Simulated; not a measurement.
C4H13ClHfN2O (`C[N](C)[Hf]([OH])([Cl])[N](C)C`) at its PBE0-D4/def2-TZVP geometry, where that method's forces vanish. The species carries charge 0 and has multiplicity 1. Hf takes the def2 core potential.

```xyz
22

C     2.6622    0.8942   -0.7716
N     1.4266    0.6256   -0.0731
C     1.4321    1.1239    1.2766
Hf    0.0230   -0.3694   -1.1419
O     0.6445   -2.1244   -1.6592
Cl   -0.5362    1.0000   -3.0285
N    -1.5627   -0.5899    0.0839
C    -2.1920   -1.7725    0.6129
C    -2.2316    0.6317    0.4708
H     2.6273    0.5136   -1.8012
H     3.5245    0.4215   -0.2790
H     2.8642    1.9723   -0.8433
H     1.5828    2.2132    1.3053
H     2.2367    0.6692    1.8733
H     0.4853    0.9015    1.7727
H     1.3528   -2.7462   -1.7996
H    -2.1975   -1.7674    1.7124
H    -1.6619   -2.6683    0.2832
H    -3.2367   -1.8560    0.2812
H    -2.2316    0.7676    1.5619
H    -3.2754    0.6509    0.1288
H    -1.7364    1.5089    0.0345
```

What forces (eV/Å) does PBE-D4/def2-TZVPP give on these atoms? (An estimate is asked.)

The program gave:
```
C1   0.069 -0.011 -0.074
N2  -0.109 -0.042 -0.005
C3  -0.029  0.023  0.081
Hf4 -0.018  0.079 -0.172
O5  -0.291  0.030 -0.001
Cl6 -0.033  0.088 -0.107
N7   0.090 -0.047 -0.028
C8  -0.015 -0.090  0.017
C9  -0.017  0.100 -0.001
H10 -0.006 -0.070 -0.197
H11  0.198 -0.092  0.103
H12  0.056  0.233 -0.017
H13  0.039  0.236  0.023
H14  0.175 -0.086  0.141
H15 -0.190 -0.043  0.109
H16  0.371 -0.303 -0.070
H17 -0.014 -0.009  0.236
H18  0.103 -0.185 -0.063
H19 -0.230 -0.027 -0.059
H20 -0.009  0.036  0.235
H21 -0.231  0.013 -0.065
H22  0.094  0.170 -0.086
```

Wall times of runs on this molecule (22 atoms): PBE0-D4/def2-TZVPP single point, 2.7 s; PBE-D4/def2-TZVPP single point, 3 s; PBE0-D4/def2-TZVP relaxation, 81 s. They ran on one NVIDIA H100 GPU, with 4 threads of AMD EPYC 7R13. The hosts and some GPUs were shared, and the program was a development build.
